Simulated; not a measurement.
Geometry optimisation, DFT LDA, scalar-relativistic, plane waves, PAW.

input.yaml

```yaml
crystal:
  lattice:
    - [7.53, 0.0, 0.0]
    - [-3.765, 6.521171, 0.0]
    - [0.0, 0.0, 12.0]
  atoms:
    - { symbol: B, position: [0.0, 0.0, 0.0833333] }
    - { symbol: "N", position: [0.2222222, 0.1111111, 0.0833333] }
    - { symbol: B, position: [0.0, 0.3333333, 0.0833333] }
    - { symbol: "N", position: [0.2222222, 0.4444444, 0.0833333] }
    - { symbol: B, position: [0.0, 0.6666667, 0.0833333] }
    - { symbol: "N", position: [0.2222222, 0.7777778, 0.0833333] }
    - { symbol: B, position: [0.3333333, 0.0, 0.0833333] }
    - { symbol: "N", position: [0.5555556, 0.1111111, 0.0833333] }
    - { symbol: B, position: [0.3333333, 0.3333333, 0.0833333] }
    - { symbol: "N", position: [0.5555556, 0.4444444, 0.0833333] }
    - { symbol: B, position: [0.3333333, 0.6666667, 0.0833333] }
    - { symbol: "N", position: [0.5555556, 0.7777778, 0.0833333] }
    - { symbol: B, position: [0.6666667, 0.0, 0.0833333] }
    - { symbol: "N", position: [0.8888889, 0.1111111, 0.0833333] }
    - { symbol: B, position: [0.6666667, 0.3333333, 0.0833333] }
    - { symbol: "N", position: [0.8888889, 0.4444444, 0.0833333] }
    - { symbol: B, position: [0.6666667, 0.6666667, 0.0833333] }
    - { symbol: "N", position: [0.8888889, 0.7777778, 0.0833333] }
    - { symbol: B, position: [0.4830267, 0.958818, 0.185] }
    - { symbol: H, position: [0.6086537, 1.1362539, 0.199875] }
    - { symbol: H, position: [0.3055941, 0.907008, 0.199875] }
    - { symbol: H, position: [0.5348322, 0.833192, 0.199875] }
basis:
  ecutwfc: 420.0
kpoints:
  mp_grid: { grid: [2, 2, 1] }
hamiltonian:
  xc: lda
  pseudopotentials: { kind: paw, paw: { folder: soft_1 } }
scf:
  occupations: { method: gaussian, width: 0.02 }
  lower_state_search: "off"
relax:
  f_tol: 0.03
  max_steps: 60
  adjacent_minimum: "off"
```

Run as:

```bash
$ dft run input.yaml --threads 1 --pin off --max-ram 3072MiB --backend cpu --events-out ev --progress --plain --runs-dir out
```

Problem. Where does it end, and by what steps?

Solution. The forces met the threshold. The force dipped under the threshold on the way, but the program's further checks kept it going. Limits of this set-up: slab without dipole correction, PAW files made for another functional. After 13 steps the energy has fallen by 9.015 eV; H22 moved furthest, 1.25 Å. The start is strongly strained (largest force component 8 eV/Å), so its close contacts needn't be bonds. Parted: B7–B19 (1.79 → 2.35 Å), B13–B19 (1.75 → 2.35 Å).

| step | energy less start (eV) | largest force component (eV/Å) | accepted |
| --- | --- | --- | --- |
| 0 | 0.0000 | 8.053 | yes |
| 1 | -4.4931 | 4.298 | yes |
| 2 | -6.7279 | 2.602 | yes |
| 3 | -7.7807 | 1.446 | yes |
| 4 | -8.4052 | 0.671 | yes |
| 5 | -8.7813 | 0.254 | yes |
| 6 | -8.9212 | 0.153 | yes |
| 7 | -8.9842 | 0.092 | yes |
| 8 | -9.0076 | 0.154 | yes |
| 9 | -9.0147 | 0.019 | yes |
| 10 | -9.0147 | 0.019 | yes |
| 11 | -9.0149 | 0.035 | yes |
| 12 | -9.0151 | 0.009 | yes |
| 13 | -9.0151 | 0.009 | yes |

```xyz
22
Lattice="7.5300 0.0000 0.0000 -3.7650 6.5212 0.0000 0.0000 0.0000 12.0000" Properties=species:S:1:pos:R:3
B 0.005 -0.182 0.830
N 1.256 0.544 0.832
B -1.249 1.994 0.828
N 0.005 2.718 0.812
B -2.506 4.167 0.830
N -1.251 4.888 0.833
B 2.489 -0.196 0.926
N 3.770 0.544 1.034
B 1.259 1.994 0.828
N 2.513 2.720 0.832
B 0.005 4.165 0.828
N 1.261 4.888 0.833
B 5.051 -0.196 0.926
N 6.284 0.544 0.833
B 3.770 2.023 0.927
N 5.028 2.720 0.832
B 2.516 4.167 0.830
N 3.770 4.891 0.839
B 0.005 7.066 2.747
H 0.008 8.235 3.077
H -1.009 6.485 3.078
H 1.015 6.479 3.079
```

Whether the end is a true minimum wasn't checked by a vibrational analysis.

The run took 65 s on 1 thread of Arm Neoverse V2, with other jobs on the host, peak memory 0.6 GiB.
